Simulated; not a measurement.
Someone proposes this structure and relaxes it. Al(Me)2(OSiH3), start shape: pyramidal, angles summing to 284°.

```xyz
14

Al    -0.4285     0.0257     1.3060
C     -1.2733    -1.4377     0.2502
H     -0.8504    -2.4192     0.4887
H     -1.1421    -1.2888    -0.8238
H     -2.3477    -1.5147     0.4425
C     -1.2736     1.4895     0.2498
H     -2.3086     1.2397    -0.0041
H     -0.7524     1.6853    -0.6904
H     -1.2888     2.4389     0.7898
O      1.0035     0.0257     0.4112
Si     2.3877    -0.0456    -0.4358
H      2.3941    -1.3204    -1.1590
H      3.4860     0.0297     0.5306
H      2.3942     1.0919    -1.3558
```
Charge 0, spin multiplicity 1.

The numbers are results of PBE0/def2-TZVP, restricted as run, not measurements.

After 29 energy evaluations the energy has fallen by 245.7 kJ/mol and the intended bonds are there, in a shape that is trigonal planar. The end point (C1): not proven a minimum (small imaginary modes left: 16i cm⁻¹).

Final distances Al1–C2 1.948 Å, Al1–C6 1.948 Å, Al1–O10 1.694 Å; angles at Al1 117, 118, 125°.

Bonds are judged by distance (1.2 times the sum of covalent radii, 1.32 for bridging hydrogen, 1.5 where pieces are held stiffly; atoms across a flat four-ring of two O, N, S or halogen bridges, and doubly bridged s-block atoms, are not joined).
